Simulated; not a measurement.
## Nudged elastic band run: Cl$_{2}$FGe$_{2}$H$_{5}$

Input file:

```yaml
crystal:
  periodic: [false, false, false]
  atoms:
    - { symbol: Ge, position_ang: [-0.214164, 0.17762, -0.167664] }
    - { symbol: H, position_ang: [0.091437, 0.322531, 1.3178] }
    - { symbol: Cl, position_ang: [1.621127, 0.549256, -1.253392] }
    - { symbol: F, position_ang: [-1.244477, 1.513466, -0.549614] }
    - { symbol: Ge, position_ang: [-1.297387, -1.843958, -1.021987] }
    - { symbol: H, position_ang: [-2.438015, -2.240385, -0.077603] }
    - { symbol: H, position_ang: [-1.852405, -1.520646, -2.412054] }
    - { symbol: H, position_ang: [-0.264206, -2.968215, -1.108589] }
    - { symbol: Cl, position_ang: [1.294087, -2.810005, 1.99136] }
    - { symbol: H, position_ang: [1.675102, -2.011563, 2.906045] }
basis:
  gaussian: { orbitals: def2-SVP }
hamiltonian:
  xc: hf
neb:
  order_check: false
  images: 9
  f_tol: 0.2
  max_iterations: 60
  final_atoms:
    - { symbol: Ge, position_ang: [0.67333081, -0.46990733, -0.61615569] }
    - { symbol: H, position_ang: [-0.92757076, -0.47013043, 3.10980811] }
    - { symbol: Cl, position_ang: [1.63230201, 0.24560193, -2.39840094] }
    - { symbol: F, position_ang: [0.15641498, 0.93989298, 0.21615956] }
    - { symbol: Ge, position_ang: [-1.20921022, -1.96367571, -1.06984143] }
    - { symbol: H, position_ang: [-1.76121441, -2.44878005, 0.26818478] }
    - { symbol: H, position_ang: [-2.25396383, -1.16511322, -1.84707135] }
    - { symbol: H, position_ang: [-0.67641971, -3.12837358, -1.90216835] }
    - { symbol: Cl, position_ang: [2.18043456, -1.34431543, 0.63813838] }
    - { symbol: H, position_ang: [-0.44300443, -1.02709815, 3.22564893] }
  initial_path:
    images:
      - { positions_ang: [[-0.214164, 0.17762, -0.167664], [0.091437, 0.322531, 1.3178], [1.621127, 0.549256, -1.253392], [-1.244477, 1.513466, -0.549614], [-1.297387, -1.843958, -1.021987], [-2.438015, -2.240385, -0.077603], [-1.852405, -1.520646, -2.412054], [-0.264206, -2.968215, -1.108589], [1.294087, -2.810005, 1.99136], [1.675102, -2.011563, 2.906045]] }
      - { positions_ang: [[-0.17020596, 0.14173024, -0.13188727], [0.07898603, 0.25254945, 1.43642036], [1.71485671, 0.43909331, -1.15352235], [-1.15277734, 1.48679467, -0.54366581], [-1.2667005, -1.86397909, -0.97758551], [-2.31647549, -2.32656932, 0.01476745], [-1.92519597, -1.51978548, -2.29646435], [-0.2372047, -2.95488775, -1.18188086], [1.22378298, -2.69130839, 1.74599803], [1.42203325, -1.79553664, 2.71212231]] }
      - { positions_ang: [[-0.12624792, 0.10584048, -0.09611055], [0.06653507, 0.18256789, 1.55504073], [1.80858643, 0.32893062, -1.0536527], [-1.06107769, 1.46012335, -0.53771761], [-1.236014, -1.88400018, -0.93318402], [-2.19493599, -2.41275363, 0.1071379], [-1.99798694, -1.51892496, -2.18087469], [-0.2102034, -2.9415605, -1.25517273], [1.15347896, -2.57261178, 1.50063606], [1.16896449, -1.57951029, 2.51819963]] }
      - { positions_ang: [[-0.08228989, 0.06995072, -0.06033382], [0.0540841, 0.11258634, 1.67366109], [1.90231614, 0.21876793, -0.95378306], [-0.96937803, 1.43345202, -0.53176942], [-1.2053275, -1.90402128, -0.88878253], [-2.07339648, -2.49893795, 0.19950835], [-2.07077792, -1.51806444, -2.06528504], [-0.1832021, -2.92823324, -1.32846459], [1.08317493, -2.45391517, 1.25527408], [0.91589574, -1.36348393, 2.32427694]] }
      - { positions_ang: [[-0.03833185, 0.03406096, -0.0245571], [0.04163313, 0.04260479, 1.79228146], [1.99604585, 0.10860524, -0.85391341], [-0.87767838, 1.4067807, -0.52582122], [-1.174641, -1.92404237, -0.84438105], [-1.95185697, -2.58512226, 0.2918788], [-2.14356889, -1.51720392, -1.94969538], [-0.15620079, -2.91490599, -1.40175646], [1.01287091, -2.33521856, 1.00991211], [0.66282699, -1.14745757, 2.13035425]] }
      - { positions_ang: [[0.00562619, -0.0018288, 0.01121963], [0.02918216, -0.02737677, 1.91090182], [2.08977556, -0.00155746, -0.75404376], [-0.78597872, 1.38010937, -0.51987303], [-1.1439545, -1.94406346, -0.79997956], [-1.83031747, -2.67130658, 0.38424925], [-2.21635986, -1.5163434, -1.83410573], [-0.12919949, -2.90157874, -1.47504832], [0.94256689, -2.21652195, 0.76455014], [0.40975823, -0.93143122, 1.93643157]] }
      - { positions_ang: [[0.13916711, -0.09544451, -0.11425543], [-0.16216842, -0.1159275, 2.15068308], [1.99828085, 0.04787442, -1.0829152], [-0.59749998, 1.29206609, -0.37266651], [-1.15700564, -1.94798591, -0.85395193], [-1.81649686, -2.62680127, 0.36103635], [-2.22388065, -1.44609737, -1.83669886], [-0.23864354, -2.94693771, -1.56047233], [1.19014042, -2.04208064, 0.73926779], [0.2392057, -0.9505646, 2.19427504]] }
      - { positions_ang: [[0.27270804, -0.18906021, -0.2397305], [-0.35351901, -0.20447823, 2.39046434], [1.90678614, 0.0973063, -1.41178663], [-0.40902124, 1.20402281, -0.22545999], [-1.17005678, -1.95190836, -0.90792431], [-1.80267625, -2.58229597, 0.33782346], [-2.23140145, -1.37585133, -1.83929198], [-0.34808758, -2.99229668, -1.64589633], [1.43771396, -1.86763934, 0.71398543], [0.06865317, -0.96969799, 2.45211851]] }
      - { positions_ang: [[0.40624896, -0.28267592, -0.36520556], [-0.54486959, -0.29302896, 2.63024559], [1.81529143, 0.14673817, -1.74065807], [-0.2205425, 1.11597953, -0.07825347], [-1.18310793, -1.95583081, -0.96189668], [-1.78885564, -2.53779066, 0.31461056], [-2.23892224, -1.30560529, -1.8418851], [-0.45753162, -3.03765565, -1.73132034], [1.68528749, -1.69319803, 0.68870308], [-0.10189936, -0.98883138, 2.70996199]] }
      - { positions_ang: [[0.53978988, -0.37629162, -0.49068063], [-0.73622018, -0.3815797, 2.87002685], [1.72379672, 0.19617005, -2.0695295], [-0.03206376, 1.02793626, 0.06895304], [-1.19615907, -1.95975326, -1.01586905], [-1.77503502, -2.49328536, 0.29139767], [-2.24644303, -1.23535926, -1.84447823], [-0.56697566, -3.08301462, -1.81674434], [1.93286102, -1.51875673, 0.66342073], [-0.27245189, -1.00796476, 2.96780546]] }
      - { positions_ang: [[0.67333081, -0.46990733, -0.61615569], [-0.92757076, -0.47013043, 3.10980811], [1.63230201, 0.24560193, -2.39840094], [0.15641498, 0.93989298, 0.21615956], [-1.20921022, -1.96367571, -1.06984143], [-1.76121441, -2.44878005, 0.26818478], [-2.25396383, -1.16511322, -1.84707135], [-0.67641971, -3.12837358, -1.90216835], [2.18043456, -1.34431543, 0.63813838], [-0.44300443, -1.02709815, 3.22564893]] }
```

Run as:

```bash
$ dft run input.yaml --threads 4 --pin off --max-ram 5120MiB --backend cpu --events-out ev --progress --plain --runs-dir out
```

Output, in part (warnings, iteration lines, the closing report on the highest movable image, with atoms numbered from 0):

```
NEB end point (image 0): max|allowed force component| = 2.904e-2 eV/Å (the criterion of neb.relax_end_points is 4.000e-2)
NEB end point (image 10): max|allowed force component| = 1.567e-2 eV/Å (the criterion of neb.relax_end_points is 4.000e-2)
NEB iter   1: max|band force component| = 8.981e0 eV/Å  barrier→ = 4.4073 eV  barrier← = 4.7790 eV  Δτ_max = 0.2000 Å  (380 SCF iters)
NEB iter   2: max|band force component| = 3.548e0 eV/Å  barrier→ = 3.4507 eV  barrier← = 3.8223 eV  Δτ_max = 0.2000 Å  (316 SCF iters)
NEB iter   3: max|band force component| = 2.947e0 eV/Å  barrier→ = 2.6675 eV  barrier← = 3.0392 eV  Δτ_max = 0.2000 Å  (293 SCF iters)
NEB iter   4: max|band force component| = 1.310e0 eV/Å  barrier→ = 2.3462 eV  barrier← = 2.7178 eV  Δτ_max = 0.2000 Å  (289 SCF iters)
NEB iter   5: max|band force component| = 1.224e0 eV/Å  barrier→ = 1.9762 eV  barrier← = 2.3478 eV  Δτ_max = 0.2000 Å  (291 SCF iters)
NEB iter   6: max|band force component| = 7.246e0 eV/Å  barrier→ = 1.9240 eV  barrier← = 2.2956 eV  Δτ_max = 0.1012 Å  (282 SCF iters)
NEB iter   7: max|band force component| = 6.154e-1 eV/Å  barrier→ = 2.0199 eV  barrier← = 2.3915 eV  Δτ_max = 0.2000 Å  (291 SCF iters)
NEB iter   8: max|band force component| = 1.086e0 eV/Å  barrier→ = 2.3851 eV  barrier← = 2.7567 eV  Δτ_max = 0.1011 Å  (286 SCF iters)
NEB iter   9: max|band force component| = 1.438e0 eV/Å  barrier→ = 2.4750 eV  barrier← = 2.8466 eV  CI = image 4  Δτ_max = 0.1996 Å  (287 SCF iters)
NEB iter  10: max|band force component| = 8.621e-1 eV/Å  barrier→ = 2.4515 eV  barrier← = 2.8231 eV  CI = image 4  Δτ_max = 0.2000 Å  (282 SCF iters)
NEB iter  11: max|band force component| = 6.288e-1 eV/Å  barrier→ = 2.3226 eV  barrier← = 2.6942 eV  CI = image 4  Δτ_max = 0.2000 Å  (284 SCF iters)
NEB iter  12: max|band force component| = 5.347e-1 eV/Å  barrier→ = 2.2767 eV  barrier← = 2.6483 eV  CI = image 4  Δτ_max = 0.1999 Å  (286 SCF iters)
NEB iter  13: max|band force component| = 3.266e-1 eV/Å  barrier→ = 2.2500 eV  barrier← = 2.6216 eV  CI = image 4  Δτ_max = 0.1975 Å  (289 SCF iters)
NEB iter  14: max|band force component| = 2.202e-1 eV/Å  barrier→ = 2.2329 eV  barrier← = 2.6045 eV  CI = image 4  Δτ_max = 0.1071 Å  (292 SCF iters)
NEB iter  15: max|band force component| = 1.454e-1 eV/Å  barrier→ = 2.2277 eV  barrier← = 2.5993 eV  CI = image 4  Δτ_max = 0.0000 Å  (602 SCF iters)
Total energy: -140715.23704200 eV, -5171.1895810803 hartree
Atom 0 at     0.095795    -0.249531    -0.048009 Å, force     0.133616    -0.060353     0.045951 eV/Å
Atom 1 at     0.156624     0.070761     1.712180 Å, force     0.038009    -0.103758    -0.085860 eV/Å
Atom 2 at     1.981565     0.393167    -0.788997 Å, force    -0.040792    -0.005787     0.031590 eV/Å
Atom 3 at    -0.818641     1.216564    -0.051015 Å, force    -0.085305     0.127469    -0.000693 eV/Å
Atom 4 at    -1.255491    -2.072556    -0.966560 Å, force    -0.009591    -0.022642     0.024076 eV/Å
Atom 5 at    -2.095926    -2.599065     0.188582 Å, force    -0.000276     0.013540    -0.004155 eV/Å
Atom 6 at    -2.130907    -1.460688    -2.062274 Å, force    -0.009966     0.005789    -0.003825 eV/Å
Atom 7 at    -0.261309    -3.081080    -1.515137 Å, force    -0.002474    -0.001613    -0.014112 eV/Å
Atom 8 at     1.173232    -2.323555     1.381356 Å, force     0.037165    -0.039271     0.038313 eV/Å
Atom 9 at     0.526158    -0.725917     1.774175 Å, force    -0.060386     0.086626    -0.031285 eV/Å
Dipole moment:    -0.593372    -0.005674    -0.329233 e Å
```

The run converged. The threshold of 0.2 eV/Å is loose, so the images may lie well off the minimum-energy path. A structure lower than the last end lies on the path between it and the top, so the climb from that side starts below the end, which may itself be a saddle point or a shallow side well. Neighbouring images differ by up to 1.6 eV, so the band resolves the path poorly. The order of the point at the top wasn't checked. The orbitals stay closed-shell, which can raise the energy where a bond breaks towards radicals; this wasn't checked here.

Final band (atoms are numbered from 1 in the order of the input):

| image | path coordinate (Å) | energy (kJ/mol) | Ge1–H2 (Å) | Cl9–H10 (Å) | Ge1–Cl9 (Å) |
| --- | --- | --- | --- | --- | --- |
| 0 | 0.00 | 0.0 | 1.52 | 1.27 | 3.98 |
| 1 | 0.76 | 1.1 | 1.52 | 1.27 | 3.81 |
| 2 | 1.52 | 9.6 | 1.53 | 1.27 | 3.52 |
| 3 | 2.28 | 56.7 | 1.55 | 1.29 | 3.10 |
| 4 | 3.04 | 214.9 | 1.79 | 1.77 | 2.74 |
| 5 | 4.11 | 83.2 | 2.46 | 2.26 | 2.26 |
| 6 | 5.18 | -6.1 | 3.14 | 2.65 | 2.18 |
| 7 | 6.25 | -33.7 | 3.68 | 3.31 | 2.15 |
| 8 | 7.32 | -36.5 | 4.12 | 4.11 | 2.15 |
| 9 | 8.39 | -36.0 | 4.07 | 3.78 | 2.15 |
| 10 | 9.47 | -35.9 | 4.06 | 3.70 | 2.15 |

The run took 5.6 min on 4 threads of Arm Neoverse V1, with other jobs on the host, peak memory 0.44 GiB.
